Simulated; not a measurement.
A set of 12 reactions (redistribution), with CCSD(T)/CBS values in kJ/mol:

| reaction | ΔE |
| --- | --- |
| `F[Si](F)(F)[SiH3]` + `[OH][In]([Cl])[Br]` → `F[Si](F)(F)[SiH2]Cl` + `[OH][InH][Br]` | 24.5 |
| `[BH2][SnH2][CH3]` + `C[S][GeH2][SiH3]` → `C[S][SnH2][CH3]` + `[BH2][GeH2][SiH3]` | -28.3 |
| `CC(C)[O][Sn][O]C(C)C` + `SB(S)Cl` → `CC(C)[O][Sn][SH]` + `CC(C)OB(S)Cl` | -87.4 |
| `[AlH2][InH][Cl]` + `C[C](=N)[GeH3]` → `C[C](=N)[InH][Cl]` + `[AlH2][GeH3]` | 20.3 |
| `C=N[SiH](N)Cl` + `CSB(F)F` → `CS[SiH](N)Cl` + `C=NB(F)F` | -12.0 |
| `[NH2][Ti]([NH2])([NH2])[NH2]` + `[NH]=[Mo](=[NH])([F])[Cl]` → `[NH2][Ti]([NH2])([NH2])[F]` + `[NH]=[Mo](=[NH])([NH2])[Cl]` | -71.9 |
| `[AlH2][AlH][SeH]` + `NBF` → `[NH2][AlH][AlH2]` + `FB[SeH]` | 97.2 |
| `[NH2][Ti]([Cl])([Cl])[Cl]` + `[NH2][AlH][CH2][SiH3]` → `[NH2][Ti]([NH2])([Cl])[Cl]` + `[SiH3][CH2][AlH][Cl]` | 0.6 |
| `N#C[Si](F)(F)F` + `[F][AlH][CH2][SiH3]` → `N#C[SiH](F)F` + `[F][AlH][CH](F)[SiH3]` | 291.8 |
| 2 `[SH][Zr]([SH])([SH])[Cl]` → `[SH][Zr]([SH])([SH])[SH]` + `[SH][Zr]([SH])([Cl])[Cl]` | 0.2 |
| `[OH][Al]([F])[TeH]` + `[SiH3]O/C=C\S` → `[OH][Al]([F])[SH]` + `[SiH3]O/C=C\[TeH]` | -5.9 |
| `CN[SiH2]OC` + `N[SiH2][GeH3]` → `CN[SiH2][SiH2]N` + `C[O][GeH3]` | 114.3 |

Isolated molecules relaxed with PBE0-D4/def2-TZVP; ΔE leaves out vibrations. CCSD(T)/CBS is the MP2 limit (def2-TZVPP, def2-QZVPP) plus CCSD(T) − MP2 in def2-TZVPP, frozen cores. This one scheme is used for every species. Double bonds are as drawn, so ΔE can hold a change between cis and trans. Functionals use def2-TZVPP. B3LYP here is the variant with VWN-RPA as its local correlation; programs differ in this. def2 core potentials past Kr. For Br, Ge, In, Mo, Se, Sn, Te, Ti, Zr outer-core shells are correlated without core-valence functions, which leaves a few kJ/mol of doubt a bond. Scalar relativity is left out up to krypton. One conformer a species, not always the lowest.

Q: Give the mean, mean absolute and largest difference (level minus CCSD(T)/CBS, kJ/mol) for: PBE-D4, r2SCAN-D4, B3LYP-D4, ωB97X-V, ωB97M-V, PBE, r2SCAN, PBE0, B3LYP, HF/def2-TZVPP, CCSD/def2-TZVPP, CCSD(T)/def2-TZVPP, MP2/def2-QZVPP, CCSD/CBS(def2). (An estimate is asked.)

A: the program gave:
| level | mean | mean absolute | largest |
| --- | --- | --- | --- |
| PBE-D4 | -3.0 | 6.0 | -25.5 |
| r2SCAN-D4 | -0.4 | 2.7 | 7.0 |
| B3LYP-D4 | -2.1 | 4.3 | -17.7 |
| ωB97X-V | -1.5 | 3.6 | -15.8 |
| ωB97M-V | -0.8 | 3.1 | -9.5 |
| PBE | -2.4 | 5.7 | -26.1 |
| r2SCAN | -0.2 | 2.5 | 7.0 |
| PBE0 | -0.9 | 4.7 | -12.9 |
| B3LYP | -1.1 | 3.6 | -18.7 |
| HF/def2-TZVPP | 1.8 | 6.8 | -19.4 |
| CCSD/def2-TZVPP | -0.1 | 2.3 | 6.9 |
| CCSD(T)/def2-TZVPP | -0.3 | 2.0 | 6.2 |
| MP2/def2-QZVPP | 1.8 | 3.0 | 13.2 |
| CCSD/CBS(def2) | 0.1 | 1.6 | -4.7 |

The largest T1 diagnostic in the set is 0.025, for `[NH2][Ti]([NH2])([Cl])[Cl]` (customary mark 0.02).

CCSD(T)/CBS is a level of theory with its own doubt, and the functionals carry their triple-zeta basis error, so these figures describe this set and don't rank the functionals.

Wall times of runs on species here (5 to 23 atoms): PBE-D4/def2-TZVPP single point (47 runs), 0.45 to 12 s each on 2 to 4 threads, plus one NVIDIA H100 GPU for 7 of the runs; B3LYP-D4/def2-TZVPP single point (47 runs), 0.6 to 15 s each on 2 to 4 threads, plus one NVIDIA H100 GPU for 7 of the runs; wB97X-V/def2-TZVPP single point (47 runs), 1.1 to 21 s each on 2 to 4 threads, plus one NVIDIA H100 GPU for 7 of the runs; MP2/def2-QZVPP single point (45 runs), 3.7 to 47 s each on 2 to 4 threads, plus one NVIDIA H100 GPU for 8 of the runs; CCSD(T)/def2-TZVPP single point (47 runs), 2.3 s to 7.9 min each on 2 to 4 threads, plus one NVIDIA H100 GPU for 10 of the runs; CCSD(T)/def2-QZVPP single point (2 runs), 2.7 to 2.8 min each on 2 threads, plus one NVIDIA H100 GPU for one of the runs. They ran on various AMD EPYC, Arm Neoverse and Intel Xeon processors (where recorded). Some hosts and some GPUs were shared, and the program was a development build.
